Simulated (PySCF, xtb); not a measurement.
Ga(Cl)3(OH2) (Cl3GaH2O), SMILES O.[Cl][Ga]([Cl])[Cl] (of its parts, which are bonded in the computed structure), neutral, multiplicity 1.

Harmonic wavenumbers (cm⁻¹) from GFN2-xTB run with xtb at its own minimum, in rising order: 65, 81, 97, 103, 103, 127, 212, 219, 287, 310, 378, 388, 1424, 3530, 3534.

**Question.** What does PBE-D3(BJ)/def2-SVP in PySCF give at its own minimum? (The exact figures need the calculation; the answer reports its results.)

**Answer.** 97, 104, 115, 128, 147, 257, 328, 352, 416, 436, 583, 664, 1552, 3581, 3674. Paired by order, the mean absolute difference is 105 cm⁻¹ and the zero-point energies are 15.5 and 17.8 kcal/mol.
